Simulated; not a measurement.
Reactions of C2H7FGeO2 (`C[O][GeH]([F])[O]C`).

Calculated with an electronic-structure code (gas phase, PBE0-D4/def2-TZVP geometries, no zero-point term in ΔE). CCSD(T)/CBS is the MP2 limit (def2-TZVPP, def2-QZVPP) plus CCSD(T) − MP2 in def2-TZVPP, frozen cores. This one scheme is used for every species. Functionals use def2-TZVPP. For Ge, Se outer-core shells are correlated without core-valence functions, which leaves a few kJ/mol of doubt a bond. Scalar relativity is left out up to krypton. One conformer a species, not always the lowest.

| reaction | CCSD(T)/CBS(def2) (kJ/mol) |
| --- | --- |
| `C[O][GeH]([F])[O]C` + `CCCC#N` → `C[O][GeH]([F])[C]#N` + `CCCOC` | 100 |
| `C[O][GeH]([F])[O]C` + `C=CCC(C)C` → `C=C[CH2][Ge]([F])([O]C)[O]C` + `CCC` | ? |
| `C[O][GeH]([F])[O]C` + `CS[SiH](F)S` → `C[O][GeH]([F])[S]C` + `CO[SiH](F)S` | ? |
| `C[O][GeH]([F])[O]C` + H₂O → `C[O][GeH]([OH])[F]` + CH₃OH | 2 |
| `C[O][GeH]([F])[O]C` + `N[SiH](F)[SeH]` → `C[O][GeH]([F])[SeH]` + `CO[SiH](N)F` | -68 |
| `C[O][GeH]([F])[O]C` + `CCCCNC(C)C` → `C[O][GeH]([NH]C(C)C)[O]C` + `CCCCF` | 68 |
| `C[O][GeH]([F])[O]C` + `C[S][Zn][SH]` → `C[S][Zn][S]C` + `C[O][GeH]([OH])[F]` | -32 |
| `C[O][GeH]([F])[O]C` + H₂O → `C[O][GeH]([OH])[O]C` + H–F | 29 |
| `C[O][GeH]([F])[O]C` + `[OH][Al]([F])[Cl]` → `C[O][GeH]([OH])[F]` + `C[O][Al]([F])[Cl]` | ? |
| `C[O][GeH]([F])[O]C` + H–F → `C[O][GeH]([F])[F]` + CH₃OH | -23 |

Fill in the missing values. (Estimate.)

The program gave: `C[O][GeH]([F])[O]C` + `C=CCC(C)C` → `C=C[CH2][Ge]([F])([O]C)[O]C` + `CCC`: -40.9 kJ/mol; `C[O][GeH]([F])[O]C` + `CS[SiH](F)S` → `C[O][GeH]([F])[S]C` + `CO[SiH](F)S`: -52.5 kJ/mol; `C[O][GeH]([F])[O]C` + `[OH][Al]([F])[Cl]` → `C[O][GeH]([OH])[F]` + `C[O][Al]([F])[Cl]`: +2.7 kJ/mol.

Largest T1 diagnostic: 0.014, for `C[S][Zn][SH]`.

Wall-clock times of runs on species here (2 to 15 atoms): CCSD(T)/def2-QZVPP single point (4 runs), 0.75 to 87 s each on 2 threads, plus one NVIDIA H100 GPU for one of the runs; PBE0-D4/def2-TZVP vibrational analysis (17 runs), 0.8 s to 3.6 min each on 2 to 4 threads, plus one NVIDIA H100 GPU for one of the runs. They ran on various AMD EPYC, Arm Neoverse and Intel Xeon processors (where recorded). Some hosts and some GPUs were shared with other jobs. The program was a development build.
